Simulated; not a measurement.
The numbers below are computed, except where a source is named.
Species: Cf16+. Configuration: [Hg] 5f2. Level of theory: Dirac Kohn-Sham, PBE, spin-unpolarised, spherical densities, point nucleus; open shells are shared between the two j in proportion to 2j + 1 (a radial shooting solver on a logarithmic mesh with Libxc functionals).

Unscreened Slater integrals over Kohn-Sham orbitals (hartree). Large and small components are both included. Empty in this configuration: 6p1/2.

integral,value
"F0(5f7/2,5f7/2)",1.0293
"F2(5f7/2,5f7/2)",0.53746
"F4(5f7/2,5f7/2)",0.36311
"F6(5f7/2,5f7/2)",0.27167
"F0(5f7/2,5f5/2)",1.0355
"F2(5f7/2,5f5/2)",0.54031
"F4(5f7/2,5f5/2)",0.36493
"G2(5f7/2,5f5/2)",0.53927
"G4(5f7/2,5f5/2)",0.36433
"G6(5f7/2,5f5/2)",0.27256
"F0(5f7/2,6s1/2)",0.88765
"G3(5f7/2,6s1/2)",0.23581
"F0(5f7/2,5d5/2)",1.1055
"F2(5f7/2,5d5/2)",0.56957
"F4(5f7/2,5d5/2)",0.38352
"G1(5f7/2,5d5/2)",0.70465
"G3(5f7/2,5d5/2)",0.44638
"G5(5f7/2,5d5/2)",0.32320
"F0(5f7/2,6p1/2)",0.85831
"G4(5f7/2,6p1/2)",0.18396
"F0(5f5/2,5f5/2)",1.0418
"F2(5f5/2,5f5/2)",0.54344
"F4(5f5/2,5f5/2)",0.36701
"F0(5f5/2,6s1/2)",0.89101
"G3(5f5/2,6s1/2)",0.23018
"F0(5f5/2,5d5/2)",1.1136
"F2(5f5/2,5d5/2)",0.57541
"F4(5f5/2,5d5/2)",0.38807
"G1(5f5/2,5d5/2)",0.71308
"G3(5f5/2,5d5/2)",0.45211
"G5(5f5/2,5d5/2)",0.32738
"F0(5f5/2,6p1/2)",0.86131
"G2(5f5/2,6p1/2)",0.22585
"F0(6s1/2,6s1/2)",0.80996
"F0(6s1/2,5d5/2)",0.92877
"G2(6s1/2,5d5/2)",0.17116
"F0(6s1/2,6p1/2)",0.78959
"G1(6s1/2,6p1/2)",0.54876
"F0(5d5/2,5d5/2)",1.2062
"F2(5d5/2,5d5/2)",0.64188
"F4(5d5/2,5d5/2)",0.44133
"F0(5d5/2,6p1/2)",0.89504
"G3(5d5/2,6p1/2)",0.13088
"F0(6p1/2,6p1/2)",0.77127

Cost: the calculation behind this took 0.2 s of wall time on one thread (processor not recorded).
